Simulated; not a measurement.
Consider the redistribution: `[BH2][Zn][OH]` + `[NH2][Ta]([F])(=[S])[Cl]` → `[BH2][Zn][F]` + `[NH2][Ta]([OH])(=[S])[Cl]`.

Computed with an electronic-structure code on PBE0-D4/def2-TZVP structures; ΔE is electronic, products minus reactants. CCSD(T)/CBS is the MP2 limit (def2-TZVPP, def2-QZVPP) plus CCSD(T) − MP2 in def2-TZVPP, frozen cores. DFT in def2-TZVPP. HSE06 is defined as in plane-wave codes. Elements past krypton have def2 core potentials. For Ta outer-core shells are correlated without core-valence functions, which leaves a few kJ/mol of doubt a bond. Scalar relativity is left out up to krypton. Each species was taken in one conformer, which may not be the lowest.

```json
{"level": "r2SCAN0-D4", "ΔE (kcal/mol)": "-3.6"}
{"level": "HSE06-D4", "ΔE (kcal/mol)": "-3.4"}
{"level": "BHLYP-D4", "ΔE (kcal/mol)": "-4.6"}
{"level": "ωB97X-V", "ΔE (kcal/mol)": "-3.5"}
{"level": "B2PLYP", "ΔE (kcal/mol)": "-3.0"}
{"level": "PBE", "ΔE (kcal/mol)": "-1.9"}
{"level": "CCSD/def2-SVP", "ΔE (kcal/mol)": "-6.0"}
{"level": "SCS-MP2/def2-QZVPP", "ΔE (kcal/mol)": "-3.8"}
```

Question: What does CCSD(T)/CBS give? (Estimate.)

Answer: The calculation gave: -4.0 kcal/mol. The listed levels differ from it by 0.4, 0.6, -0.6, 0.5, 1.0, 2.1, -2.0, 0.2 kcal/mol.

Question: What do rigid-rotor, harmonic-oscillator terms from PBE0-D4/def2-TZVP frequencies (298.15 K, 1 bar) make of the CCSD(T)/CBS value? (Estimate.)

Answer: the program gave: ΔZPE = +0.1 kcal/mol, ΔH = -4.0 kcal/mol, ΔS = -11 J/(mol·K), ΔG = -3.2 kcal/mol.

Largest T1 diagnostic among the species: 0.020.

Leaving LDA and LC-ωPBE aside and taking each functional with its dispersion term where it has one, the values, not all of them listed here, spread over 2.5 kcal/mol, from BHLYP-D4 to PBE-D4. From BLYP to BHLYP (50 % exact exchange), in def2-TZVPP and without D4, ΔE moves by −2.2 kcal/mol. At CCSD(T), def2-SVP lies −1.6 kcal/mol from the extrapolated value and def2-TZVPP +0.7 kcal/mol.

Wall-clock times of runs on species here (5 to 8 atoms): LC-wPBE/def2-TZVPP single point (3 runs), 1.1 to 2.1 s each on 2 to 4 threads; BHLYP-D4/def2-TZVPP single point (4 runs), 1.2 to 3.2 s each on 2 to 4 threads; MP2/def2-QZVPP single point (2 runs), 4.9 to 14 s each on 4 threads; CCSD(T)/def2-TZVPP single point (2 runs), 51 s to 3.2 min each on 4 threads. They ran on various AMD EPYC and Arm Neoverse processors. The hosts were shared, so the times are rough. The program was a development build.
